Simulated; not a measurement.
System: nickel atom, Ni (charge 0, triplet).

Wanted: electron affinity (to the doublet state of charge -1; a negative value means that the extra electron is unbound and the number depends on the basis; each state is the SCF solution reached for its spin, which need not be the lowest one or have the same configuration from row to row; for the doublet the Hartree-Fock reference is unstable and T1 is 0.044), in eV. Frozen core in correlated methods unless marked; unrestricted references for open shells; no spin-orbit coupling. Frozen are the shells of the preceding noble gas and the d and f shells that filled before the atom's block. No relativistic terms. None of these basis sets holds the full diffuse shells that anions need, so the rows hang on the basis as well as on the SCF solutions reached. 

```json
[
 {"level": "HF/def2-SVPD", "program": "unnamed code", "electron affinity (eV)": "?"},
 {"level": "RI-HF/def2-TZVPPD", "program": "unnamed code", "electron affinity (eV)": "-1.01"},
 {"level": "RI-HF/def2-QZVPPD", "program": "unnamed code", "electron affinity (eV)": "?"},
 {"level": "SVWN5/def2-TZVPD", "program": "unnamed code", "electron affinity (eV)": "1.17"},
 {"level": "PBE/def2-TZVPD", "program": "unnamed code", "electron affinity (eV)": "?"},
 {"level": "r2SCAN/def2-TZVPD", "program": "unnamed code", "electron affinity (eV)": "0.81"},
 {"level": "B3LYP/def2-TZVPD", "program": "unnamed code", "electron affinity (eV)": "0.91"},
 {"level": "PBE0/def2-TZVPD", "program": "unnamed code", "electron affinity (eV)": "0.69"},
 {"level": "CAM-B3LYP/def2-TZVPD", "program": "unnamed code", "electron affinity (eV)": "0.78"},
 {"level": "wB97M-V/def2-TZVPD", "program": "unnamed code", "electron affinity (eV)": "0.75"},
 {"level": "wB97X-V/def2-TZVPD", "program": "unnamed code", "electron affinity (eV)": "0.63"},
 {"level": "wB97X/def2-TZVPD", "program": "unnamed code", "electron affinity (eV)": "0.95"},
 {"level": "B2PLYP/def2-TZVPD", "program": "unnamed code", "electron affinity (eV)": "1.07"},
 {"level": "MP2/def2-SVPD", "program": "unnamed code", "electron affinity (eV)": "-0.59"},
 {"level": "RI-MP2/def2-TZVPPD", "program": "unnamed code", "electron affinity (eV)": "-0.95"},
 {"level": "SCS-MP2/def2-SVPD", "program": "unnamed code", "electron affinity (eV)": "-0.86"},
 {"level": "CCSD/def2-SVPD", "program": "unnamed code", "electron affinity (eV)": "?"},
 {"level": "CCSD/def2-TZVPPD", "program": "unnamed code", "electron affinity (eV)": "0.45"},
 {"level": "CCSD/def2-QZVPPD", "program": "unnamed code", "electron affinity (eV)": "?"},
 {"level": "CCSD(T)/def2-QZVPPD", "program": "unnamed code", "electron affinity (eV)": "1.01"}
]
```

Question: What belongs in the gaps?

Answer: 
- HF/def2-SVPD, electron affinity (eV): -2.54
- RI-HF/def2-QZVPPD, electron affinity (eV): -0.85
- PBE/def2-TZVPD, electron affinity (eV): 0.94
- CCSD/def2-SVPD, electron affinity (eV): -0.89
- CCSD/def2-QZVPPD, electron affinity (eV): 0.83

The program is an electronic-structure code.
